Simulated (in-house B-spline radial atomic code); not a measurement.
Inner levels of californium as electrons are removed. A shift is the extra binding of the orbital against the neutral atom ([Rn] 5f10 7s2). Computed with a B-spline radial code for spherical atoms: non-relativistic Hartree-Fock, average of the configuration, point nuclei.

This level leaves out relativity, spin-orbit splitting included, which matters for heavy ions.

```csv
ion,configuration,shift of 4s (eV),shift of 4p (eV),shift of 5s (eV),radius of 4s (bohr),radius of 4p (bohr),radius of 5s (bohr),Σ<r²> (bohr²),change of density at nucleus (bohr⁻³)
Cf21+,[Xe] 4f14 5d9,465.51,465.63,436.15,0.33412,0.33249,0.65835,13.356,-46.992
Cf22+,[Xe] 4f14 5d8,502.5,502.61,467.7,0.33394,0.33228,0.65501,12.652,-18.719
Cf23+,[Xe] 4f14 5d7,540.06,540.15,499.63,0.33374,0.33205,0.6517,11.971,10.478
Cf24+,[Xe] 4f14 5d6,?,?,?,?,?,?,?,?
Cf25+,[Xe] 4f14 5d5,?,?,?,?,?,?,?,?
Cf26+,[Xe] 4f14 5d4,656.06,656.11,597.6,0.33309,0.33131,0.64188,10.05,103.62
Cf27+,[Xe] 4f14 5d3,?,?,?,?,?,?,?,?
Cf28+,[Xe] 4f14 5d2,736.1,736.12,664.72,0.33261,0.33076,0.63545,8.8628,170.36
Cf29+,[Xe] 4f14 5d1,776.91,776.91,698.8,0.33235,0.33047,0.63227,8.2944,205.1
Cf30+,[Xe] 4f14,818.24,818.23,733.23,0.33208,0.33017,0.62912,7.7419,240.76
Cf31+,[Kr] 4d10 4f14 5s2 5p5,860.78,860.62,766.18,0.33182,0.33027,0.62604,7.2374,280.4
Cf32+,[Kr] 4d10 4f14 5s2 5p4,903.75,903.43,799.4,0.33154,0.32998,0.62299,6.7441,320.83
```

Fill in the row of Cf24+.

shift of 4s (eV): 578.18; shift of 4p (eV): 578.26; shift of 5s (eV): 531.92; radius of 4s (bohr): 0.33353; radius of 4p (bohr): 0.33182; radius of 5s (bohr): 0.6484; Σ<r²> (bohr²): 11.311; change of density at nucleus (bohr⁻³): 40.599.

Fill in the row of Cf25+.

shift of 4s (eV): 616.85; shift of 4p (eV): 616.91; shift of 5s (eV): 564.58; radius of 4s (bohr): 0.33332; radius of 4p (bohr): 0.33157; radius of 5s (bohr): 0.64513; Σ<r²> (bohr²): 10.671; change of density at nucleus (bohr⁻³): 71.642.

Fill in the row of Cf27+.

shift of 4s (eV): 695.82; shift of 4p (eV): 695.85; shift of 5s (eV): 630.98; radius of 4s (bohr): 0.33285; radius of 4p (bohr): 0.33104; radius of 5s (bohr): 0.63865; Σ<r²> (bohr²): 9.4477; change of density at nucleus (bohr⁻³): 136.52.

Run times: 13 timed runs behind this took 0.07 to 0.13 s of wall time each (median 0.11 s), on one thread (processor not recorded).
